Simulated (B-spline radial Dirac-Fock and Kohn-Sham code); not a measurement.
2p3/2 emission of Th

System: atomic thorium, [Rn] 6d2 7s2.

The run's input, task.json:

```json
{"items": [{
  "Z": 90,
  "q": 0,
  "cfg": [[1, 0, 2], [2, 0, 2], [2, 1, 6], [3, 0, 2], [3, 1, 6], [3, 2, 10], [4, 0, 2], [4, 1, 6], [4, 2, 10], [4, 3, 14], [5, 0, 2], [5, 1, 6], [5, 2, 10], [6, 0, 2], [6, 1, 6], [6, 2, 2], [7, 0, 2]],
  "A": 232,
  "rrms": 5.7848,
  "do": ["binding", "quiet", "decay"],
  "holes": ["K", "L1", "L2", "L3", "M1", "M2", "M3", "M4", "M5", "N1", "N2", "N3", "N4", "N5", "N6", "N7"]
}]}
```

Launch: `python xray_run.py task.json out`

Calculated with a B-spline atomic structure program, using a relativistic independent-particle model: LDA orbitals of the hole state, radiative multipoles to third order, Auger rates from the Coulomb interaction with a continuum orbital, Dirac-Fock energies.

```
 line  multipole  energy (eV)  width (meV)  share (%)  tabulated share (%)
   Lℓ         E1      11108.6          142       4.41                 4.52
L3-M2         E2      11462.3         1.80     0.0559                    –
L3-M3         E2      12246.4         1.64     0.0507                    –
  Lα2         E1      12807.1          249       7.72                 7.70
  Lα1         E1      12965.7         2190       67.8                 67.7
  Lβ6         E1      14963.8         36.4       1.13                 1.15
 Lβ15         E1      15581.1         48.9       1.52                 1.53
  Lβ2         E1      15618.8          447       13.9                 14.0
L3-N7         E2      15964.5         3.27      0.101                    –
  Lβ7         E1      16001.7         9.13      0.283                0.285
L3-O4         E1      16205.7         9.07      0.281                    –
  Lβ5         E1      16212.5         83.1       2.57                    –
L3-P1         E1      16255.0         1.95     0.0603                    –
L3-P5         E1      16303.6         1.71     0.0529                    –
```

The listed lines hold 99.9 % of the radiative rate. The radiative width is 3.23 eV in the length form and 3.27 eV in the velocity form; the two differ because the transition energies are not eigenvalue differences of the potential that gave the orbitals. Tabulated shares: Scofield radiative rates as tabulated in xraylib 4.2.
